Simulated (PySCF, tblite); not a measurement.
## A complex of selenium difluoride and phosphine

A gas-phase complex of selenium difluoride and phosphine; neutral, singlet. The structure comes from a short search (6 tight-binding starts) and was relaxed by PBE0-D3(BJ)/def2-TZVPD; another way of binding may lie lower. No frequency run checks that it is a minimum.

Parts: 1 = selenium difluoride (F[Se]F), atoms 1–3; 2 = phosphine (P), atoms 4–7.

```tsv
atom	part	x (Å)	y (Å)	z (Å)
F1	1	-1.116	-0.013	0.667
Se2	1	0.323	0.841	0.142
F3	1	0.904	-0.632	-0.662
P4	2	-1.014	2.786	1.518
H5	2	-2.315	3.125	1.088
H6	2	-0.516	4.103	1.654
H7	2	-1.322	2.566	2.879
```

Contacts between parts, classed by geometry: Se2···P4 2.732 Å (short chalcogen bond, 168°); H6–P4···F1 2.928 Å (pnictogen bond, 158°).

Interaction energies are complex less parts, with the parts frozen as they stand in it; counterpoise-corrected, in kcal/mol (PySCF).

Q: How strongly do the parts interact, level by level?

A: 
```tsv
level	interaction	superposition error removed
wB97M-D3(BJ)/def2-TZVPD	-5.88	-0.22
PBE0-D3(BJ)/def2-TZVPD	-10.53	-0.19
```

Q: What holds them together? Decompose the wB97M-D3(BJ)/def2-TZVPD energy: frozen parts, their antisymmetrised product, then relaxation.

A: electrostatic -34.2, Pauli repulsion +54.5, orbital relaxation -24.9, dispersion correction -1.5 kcal/mol, which sum to the value before the counterpoise correction; the Pauli term holds the exchange-correlation of the frozen density too. Of the attraction, 56 % is electrostatic, 41 % is orbital relaxation, 3 % is dispersion correction.

The parts were also relaxed and run alone, at the levels used for the complex: shieldings by PBE0/pcSseg-2; core levels by delta-SCF with SCAN, pcX-2 on the ionised atom and pcseg-1 elsewhere, spin-free X2C (2p3/2 is the spin-free 2p value less a third of a first-order spin-orbit splitting).

Values alone: F3–Se2 bond (Å): 1.730; shielding of Se2 (ppm): -1826.8; shielding of P4 (ppm): 580.8; shielding of F1 (ppm): 391.3; shielding of F3 (ppm): 391.3; F1 1s core level (eV): 693.01; F3 1s core level (eV): 693.01; P4 2p3/2 core level (eV): 137.07.

Q: How do these values change when the complex forms?

A: 
```tsv
property	alone	in the complex	change
F3–Se2 bond (Å)	1.730	1.776	+0.046
shielding of Se2 (ppm)	-1826.8	-700.9	+1125.9
shielding of P4 (ppm)	580.8	509.1	-71.7
shielding of F1 (ppm)	391.3	475.6	+84.4
shielding of F3 (ppm)	391.3	248.7	-142.6
F1 1s core level (eV)	693.01	691.71	-1.30
F3 1s core level (eV)	693.01	690.60	-2.42
P4 2p3/2 core level (eV)	137.07	137.80	+0.73
```

Shieldings and excitations lack spin-orbit coupling, which matters at and next to atoms heavier than Zn.

The 4 runs behind this took 100 s in all, one thread each of Arm Neoverse V1 on a shared host, launched as `OMP_NUM_THREADS=1 python cluster_run.py task.json out`.
